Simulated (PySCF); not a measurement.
Vertical excitations of a molecule C3H4BNO2 from TDA-LC-ωPBE/def2-SVPD (PySCF 2.14.0), as energy in eV (oscillator strength): 3.08 (0.000), 6.49 (0.001), 7.58 (0.001), 7.60 (0.001), 7.72 (0.011), 7.82 (0.000), 7.93 (0.001), 8.18 (0.011), 8.23 (0.002), 8.30 (0.042). Lowest triplet (TDA): 2.30 eV. Coordinates come from a B3LYP-D3(BJ)/def2-SVP optimisation. Other conformers were not sampled.

Which structure fits?
(A) O=CB1C=NCO1
(B) N#CCB(O)C=O
(C) CB1N=C(C=O)O1
(D) C=COB1N=CO1

B, N#CCB(O)C=O
